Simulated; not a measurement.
Question: Species: the americium ion Am53+. Configuration: [Kr] 4d6. Method: scalar-relativistic Kohn-Sham, BLYP, spin-unpolarised, spherical densities, point nucleus; computed with a radial shooting solver on a logarithmic mesh with Libxc functionals. Some entries of the table are withheld. Estimate them.

orbital,occ.,eigenvalue (eV),r(max) (bohr),<1/r> (bohr^-1)
1s,2,-128439.8,0.007639,130.7
2s,2,-26553.21,0.04587,30.80
2p,6,(1),0.03961,25.18
3s,2,-8762.093,(2),11.42
3p,6,-7576.490,0.1331,9.864
3d,10,-6628.011,0.1087,9.109
4s,2,-3977.350,0.2774,5.413
4p,6,-3549.107,0.2934,4.821
4d,6,(3),0.2888,4.472
4f,0,-2842.638,0.2367,4.205
5s,0,(4),0.5017,(5)
5p,0,(6),0.5332,2.779

Answer: 
(1) 2p eigenvalue (eV): -22275.85
(2) 3s r(max) (bohr): 0.1296
(3) 4d eigenvalue (eV): -3173.618
(4) 5s eigenvalue (eV): -2253.763
(5) 5s <1/r> (bohr^-1): 3.055
(6) 5p eigenvalue (eV): -2064.163

The calculation behind this took 0.17 s (wall time) on one thread (processor not recorded).
